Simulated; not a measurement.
All-electron atom: U23+ in [Xe] 4f14 5d1. Method: Dirac Kohn-Sham, RPBE, spin-unpolarised, spherical densities, point nucleus; open shells fill j = l - 1/2 first; computed with a radial shooting solver on a logarithmic mesh with Libxc functionals.

Unscreened Slater integrals over Kohn-Sham orbitals (cm^-1). Large and small components are both included. Empty in this configuration: 5d5/2.

F0(5d3/2,5d3/2): 260740
F2(5d3/2,5d3/2): 138790
F0(5d3/2,5p3/2): 267920
F2(5d3/2,5p3/2): 143010
G1(5d3/2,5p3/2): 181390
G3(5d3/2,5p3/2): 116010
F0(5d3/2,5p1/2): 277840
G1(5d3/2,5p1/2): 175510
F0(5d3/2,5s1/2): 280760
G2(5d3/2,5s1/2): 134020
F0(5d3/2,5d5/2): 257920
F2(5d3/2,5d5/2): 137220
G2(5d3/2,5d5/2): 136770
G4(5d3/2,5d5/2): 94676
F0(5p3/2,5p3/2): 276010
F2(5p3/2,5p3/2): 149110
F0(5p3/2,5p1/2): 287190
G2(5p3/2,5p1/2): 147080
F0(5p3/2,5s1/2): 290500
G1(5p3/2,5s1/2): 187910
F0(5p3/2,5d5/2): 264790
F2(5p3/2,5d5/2): 140830
G1(5p3/2,5d5/2): 177890
G3(5p3/2,5d5/2): 113620
F0(5p1/2,5p1/2): 300800
F0(5p1/2,5s1/2): 304790
G1(5p1/2,5s1/2): 211030
F0(5p1/2,5d5/2): 274160
G3(5p1/2,5d5/2): 106830
F0(5s1/2,5s1/2): 309020
F0(5s1/2,5d5/2): 276930
G2(5s1/2,5d5/2): 127140
F0(5d5/2,5d5/2): 255230
F2(5d5/2,5d5/2): 135930
F4(5d5/2,5d5/2): 94078

Timing: the calculation behind this needed 0.25 s of wall time on one thread (processor not recorded).
